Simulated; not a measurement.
`BB(C)C` + `C=C=CN` → `BNC=C=C` + `CBC` at 600 K and 1 bar (cleavage of the B–B bond).

Isolated molecules relaxed with PBE0-D4/def2-TZVP; ΔE leaves out vibrations. CCSD(T)/CBS adds triple-zeta CCSD(T) − MP2 to the extrapolated MP2 energy (def2 sets, frozen cores). One conformer a species, not always the lowest.

```
  species  CCSD(T)/CBS energy (Eh)  H − E (kJ/mol)  S (J/(mol·K))
 `BB(C)C`               -130.47941           314.2          413.9
 `C=C=CN`               -171.79482           238.8          353.7
`BNC=C=C`               -197.22529           281.7          395.4
    `CBC`               -105.11307           269.5          357.3
```

H − E and S are ideal-gas, rigid-rotor, harmonic terms from PBE0-D4/def2-TZVP, for one conformer and one mirror image of each species. 1 Eh = 2625.50 kJ/mol, R = 8.31446 J/(mol·K).

**Question.** By hand: ΔE, ΔH, ΔS and ΔG.

**Answer.** ΔE = (-197.22529) + (-105.11307) − (-130.47941) − (-171.79482) = -0.06413 Eh = -168.4 kJ/mol. Δ(H − E) = 281.7 + 269.5 − 314.2 − 238.8 = -1.8, so ΔH = -170.2 kJ/mol. ΔS = 395.4 + 357.3 − 413.9 − 353.7 = -14.9 J/(mol·K). ΔG = -170.2 − 600 × (-14.9)/1000 = -161.3 kJ/mol.

**Question.** By hand: the equilibrium constant, and the temperature at which ΔG would vanish if ΔH and ΔS stayed fixed.

**Answer.** log₁₀ K = −ΔG/(RT ln 10) = 14.0. ΔG = 0 at ΔH/ΔS = 11423 K, far beyond where these terms or the molecules hold.

The number of gas molecules stays the same, so ΔS is small and ΔH decides. A doubt of 5 kJ/mol in ΔE shifts log₁₀ K by 0.4 here. Other conformers and mirror images would add mixing entropy, several J/(mol·K) or more a flexible species. These are equilibria of isolated gas molecules and say nothing of rates. Largest T1 diagnostic: 0.014 (customary marks: 0.02 for closed shells, 0.045 for open ones).

Wall times of runs on species here (9 to 12 atoms): PBE0-D4/def2-TZVP relaxation (4 runs), 22 to 41 s each; PBE0-D4/def2-TZVP vibrational analysis (4 runs), 88 s to 3.3 min each. They ran on 2 threads of Arm Neoverse V1 or Arm Neoverse V2 (where recorded). Some hosts were shared, and the program was a development build.
